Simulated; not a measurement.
Series AlMe2X: binding per atom (eV) at several levels, gas phase, relaxed structures. Core potentials for I in the def2 sets, no spin–orbit coupling. Binding counts from free atoms in the multiplicity of their measured ground term, without zero-point energy. A dash marks a value that wasn't run or was left out as unsound. The structures are stationary points that may keep the symmetry of their start. Correlated methods freeze inner cores and use unrestricted references for open shells.

| species | state | geometry | PBE-D4/def2-SVP | PBE-D4/def2-TZVP | r2SCAN-D4/def2-TZVP | PBE0-D4/def2-SVP | PBE0-D4/def2-TZVP | MP2/def2-TZVP |
| --- | --- | --- | --- | --- | --- | --- | --- | --- |
| AlMe2Br (C2H6AlBr) | singlet | PBE0-D4/def2-SVP | 3.71 | 3.69 | 3.68 | 3.69 | 3.67 | – |
| AlMe2I (C2H6AlI) | singlet | PBE-D4/def2-SVP | 3.64 | 3.62 | 3.61 | 3.61 | 3.60 | – |
| AlMe2F (C2H6AlF) | singlet | PBE-D4/def2-SVP | 3.94 | 3.92 | 3.89 | 3.89 | 3.87 | 3.81 |
| AlMe2(CN) (C3H6AlN) | singlet | PBE0-D4/def2-SVP | 4.21 | 4.19 | 4.10 | 4.13 | 4.11 | 4.04 |
| AlMe2(OH) (C2H7AlO) | singlet | PBE-D4/def2-SVP | 3.87 | 3.86 | 3.83 | 3.82 | 3.80 | 3.74 |
| AlMe2(PH2) (C2H8AlP) | singlet | r2SCAN-D4/def2-SVP | 3.51 | 3.51 | 3.49 | 3.49 | 3.48 | 3.34 |
| AlMe2(SiH3) (C2H9AlSi) | singlet | PBE0-D4/def2-SVP | 3.46 | 3.45 | 3.46 | 3.45 | 3.44 | 3.32 |
| AlMe2(OEt) (C4H11AlO) | singlet | r2SCAN-D4/def2-SVP | 4.03 | 4.00 | 3.96 | 3.99 | 3.96 | 3.86 |
| AlMe2(NMe2) (C4H12AlN) | singlet | PBE-D4/def2-SVP | 3.94 | 3.91 | 3.86 | 3.89 | 3.86 | 3.74 |
| AlMe2(OtBu) (C6H15AlO) | singlet | r2SCAN-D4/def2-SVP | 4.13 | 4.10 | 4.06 | 4.09 | 4.06 | 3.95 |

Q: Estimate the rows for AlMe2H (C2H7Al) (singlet, r2SCAN-D4/def2-TZVP geometry); AlMe2Cl (C2H6AlCl) (singlet, PBE-D4/def2-SVP geometry); AlMe2(NH2) (C2H8AlN) (singlet, PBE-D4/def2-SVP geometry); AlMe2(AsH2) (C2H8AlAs) (singlet, PBE-D4/def2-SVP geometry).

A: 
```tsv
species	state	geometry	PBE-D4/def2-SVP	PBE-D4/def2-TZVP	r2SCAN-D4/def2-TZVP	PBE0-D4/def2-SVP	PBE0-D4/def2-TZVP	MP2/def2-TZVP
AlMe2H (C2H7Al)	singlet	r2SCAN-D4/def2-TZVP	3.59	3.58	3.57	3.57	3.56	3.45
AlMe2Cl (C2H6AlCl)	singlet	PBE-D4/def2-SVP	3.77	3.75	3.74	3.74	3.72	3.63
AlMe2(NH2) (C2H8AlN)	singlet	PBE-D4/def2-SVP	3.76	3.76	3.72	3.72	3.71	3.60
AlMe2(AsH2) (C2H8AlAs)	singlet	PBE-D4/def2-SVP	3.45	3.44	3.42	3.42	3.41	–
```

Cost: 174 timed runs behind this (inputs of 10 to 23 atoms) needed 0.45 to 38 s of wall time each (median 3.6 s), on 2 to 4 threads of various AMD EPYC, Arm Neoverse and Intel Xeon processors. Of these: PBE-D4/def2-SVP single point (14 runs, 10 to 23 atoms), 0.45 to 2.2 s each on 2 to 4 threads; PBE-D4/def2-TZVP single point (40 runs, 10 to 23 atoms), 0.7 to 9.5 s each on 2 to 4 threads; r2SCAN-D4/def2-TZVP single point (38 runs, 10 to 23 atoms), 1.5 to 31 s each on 2 to 4 threads; r2SCAN-D4/def2-SVP relaxation (3 runs, 12 to 23 atoms), 11 to 38 s each on 4 threads. This isn't a like-for-like benchmark. The hosts were shared with other jobs. The program was a development build.
